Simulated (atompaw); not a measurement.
**Pseudopotential generation for Hf: PAW (atompaw), PBEsol, scalar-relativistic.**

Input for atompaw 4.2.0.5:

```
Hf 72
GGA-PBESOL scalarrelativistic loggrid 2001 logderivrange -7 5 301
6 6 5 4 0 0
6 1 0
5 2 2
0 0 0
c
c
c
c
v
v
c
c
c
v
v
c
c
v
c
2
2.50 1.95 2.25 2.00
n
n
y
1.95
n
bloechl sinc
3 0 troulliermartins
PWSCFOUT
UPFDX 0.0125d0 UPFXMIN -7.d0 UPFZMESH 72.d0
END
```

Command:

```bash
atompaw < Hf.input > Hf.log
```

Output (summary file):

```
Completed calculations for Hf (AE)

 Exchange-correlation type: GGA, Perdew-Burke-Ernzerhof modified (PBEsol)

 Radial integration grid is logarithmic
 r0 =   9.4764859E-05 h =   6.8230699E-03   n =      2001 rmax =   8.0000000E+01

 Scalar relativistic calculation

 AEatom converged in  45 iterations
   nz     =  72.00
   delta  =       9.258494716408E-15

 All Electron Orbital energies:
  n  l      occupancy      energy
  1  0      2.0000000E+00 -4.7967946E+03
  2  0      2.0000000E+00 -8.2036224E+02
  3  0      2.0000000E+00 -1.8690454E+02
  4  0      2.0000000E+00 -3.7631539E+01
  5  0      2.0000000E+00 -4.9274435E+00
  6  0      2.0000000E+00 -3.7712325E-01
  2  1      6.0000000E+00 -7.2037512E+02
  3  1      6.0000000E+00 -1.5703991E+02
  4  1      6.0000000E+00 -2.7833872E+01
  5  1      6.0000000E+00 -2.6157966E+00
  6  1      0.0000000E+00 -1.0069568E-01
  3  2      1.0000000E+01 -1.2169051E+02
  4  2      1.0000000E+01 -1.5178289E+01
  5  2      2.0000000E+00 -1.9950411E-01
  4  3      1.4000000E+01 -1.2391824E+00

 Total energy
   Total                    :   -30147.32390248393494

 ---
 Completed calculations for Hf (SC)

 Exchange-correlation type: GGA, Perdew-Burke-Ernzerhof modified (PBEsol)

 Radial integration grid is logarithmic
 r0 =   9.4764859E-05 h =   6.8230699E-03   n =      2001 rmax =   8.0000000E+01

 Scalar relativistic calculation

 SCatom converged in   5 iterations
   nz     =  72.00
   delta  =       3.640739625203E-17

 Valence Electron Orbital energies:
  n  l      occupancy      energy
   5  0      2.0000000E+00 -4.9274435E+00
   6  0      2.0000000E+00 -3.7712325E-01
   5  1      6.0000000E+00 -2.6157966E+00
   6  1      0.0000000E+00 -1.0069568E-01
   5  2      2.0000000E+00 -1.9950411E-01

 Total energy
   Total                    :   -30147.32390249403397
   Valence                  :     -686.54702457055851

 PAW parameters:
       lmax =            2
         rc =    2.5160588699238109
        irc =         1494
   rc_shape =    1.9546855481360261
    rc_vloc =    2.2558351844578839
    rc_core =    2.0087706544523072
   Vloc: Norm-conserving Troullier-Martins with l= 3;e=   0.0000E+00
   Projector type: Bloechl + Gram-Schmidt ortho.
   Sinc^2 compensation charge shape zeroed at   1.9547E+00

 Number of basis functions     6
 No.   n  nodes  l      Energy         Cp coeff         Occ
  1    5    4    0   -0.4927444E+01 -0.2075283E+02  0.2000000E+01
  2    6    5    0   -0.3771232E+00 -0.1273043E+02  0.2000000E+01
  3    5    3    1   -0.2615797E+01 -0.1547252E+02  0.6000000E+01
  4    6    4    1   -0.1006957E+00 -0.1804018E+02  0.0000000E+00
  5    5    2    2   -0.1995041E+00 -0.8986049E+01  0.2000000E+01
  6  999    3    2    0.1950000E+01 -0.1205666E+02  0.0000000E+00

 Eigenvalues of overlap operator (in the basis of projectors):
    1        1.43236617E-03
    2        8.38714036E-03
    3        2.26155645E-02
    4        1.53099283E-01
    5        7.75209283E+00
    6        1.81040533E+01

 Orbital leakage outside PAW augmentation regions
   orb  is_core?  %out_of_sphere
   1 0    T           0.00
   2 0    T           0.00
   3 0    T           0.00
   4 0    T           0.00
   5 0    F           0.34
   6 0    F          77.39
   2 1    T          -0.00
   3 1    T           0.00
   4 1    T           0.00
   5 1    F           2.22
   6 1    F          94.51
   3 2    T           0.00
   4 2    T           0.00
   5 2    F          40.21
   4 3    T           0.22

 Summary of PAW energies
   Total valence energy     :   -686.54702457125904
   Smooth energy            :  -4022.05247731942109
   One center               :   3335.50545274816204
   Smooth kinetic           :    696.44015990453840
   Vloc energy              :  -4818.58805944770484
   Smooth exch-corr         :   -440.99416169234030
   One-center xc            :   -165.03336854526367

  Detected negative values for pseudo core + nhat
    which may cause trouble
  Please try reducing rc_core and or adjusting compensation charge shape
```

The run took about 16 s on one core of a shared server CPU.
